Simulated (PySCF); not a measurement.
## Rn⁴⁸⁺ (radon, charge +48) across methods

[Kr] 4d2, high-spin 3F determinant. Computed with PySCF 2.14 in an even-tempered Gaussian basis (18 s from 6.1 bohr⁻², ratio 2.5; 14 p from 8 bohr⁻², ratio 2.5; 8 d from 8 bohr⁻², ratio 2.5; 4 f from 32 bohr⁻², ratio 2.7; 3 g from 49 bohr⁻², ratio 2.7), with the spin-free X2C one-electron Hamiltonian (Gaussian nucleus).

```
method   E (hartree)  mean ε 4p α (eV)  mean ε 4p β (eV)  mean ε 4d α (eV)  Σ⟨r²⟩ (bohr²)   ⟨S²⟩
r2SCAN     -21938.00           -2844.4           -2835.7           -2554.6          1.829  2.000
   LDA     -21923.72           -2839.4           -2832.9           -2552.0          1.828  2.000
   UHF  -21934.34151           -2882.6           -2865.5           -2586.0          1.829  2.000
   PBE     -21938.24           -2840.1           -2832.9           -2552.9          1.827  2.000
```

Estimate the same row for PBE0.

E (hartree) = -21937.81; mean ε 4p α (eV) = -2851.2; mean ε 4p β (eV) = -2841.7; mean ε 4d α (eV) = -2561.6; Σ⟨r²⟩ (bohr²) = 1.828; ⟨S²⟩ = 2.000.

Spin-orbit coupling is strong in this species (close to jj coupling), so the high-spin LS determinant is a model state, not a physical level.
